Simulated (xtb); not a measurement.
Neutral trigermane (H8Ge3), singlet, at the GFN2-xTB geometry of its cation, not relaxed for the neutral molecule.

The xtb input:
```
$ xtb mol.xyz --gfn 1 --chrg 0 --uhf 0 --json

# file mol.xyz
11

Ge     1.78528735     0.89057051    -0.00960923
Ge     0.20523170    -1.06507805    -0.09894082
Ge    -1.98637688     0.15301116     0.10655313
H      3.14142879     0.25081347    -0.12721442
H      1.45956116     1.79025496    -1.16840369
H      1.57640542     1.58274076     1.30781361
H      0.43853625    -2.08396324     1.00690875
H      0.32611648    -1.88430689    -1.37554266
H     -2.09250684     1.09563826    -1.05900460
H     -1.97566258     0.88812406     1.41721270
H     -3.00642831    -0.95141696     0.06213160
```

**Question.** Give the dipole moment at the level GFN1-xTB (xtb).

**Answer.** 1.39 D

**Question.** Give the total energy at the level GFN1-xTB.

**Answer.** -9.302293 Ha

**Question.** What are the computed Mulliken partial charges in atom order (GFN1-xTB)?

**Answer.** Ge1 0.07, Ge2 -0.08, Ge3 0.07, H4 -0.01, H5 -0.01, H6 -0.01, H7 0.00, H8 0.00, H9 -0.01, H10 -0.01, H11 -0.01

**Question.** Give the HOMO-LUMO gap at the level GFN1-xTB.

**Answer.** 3.08 eV
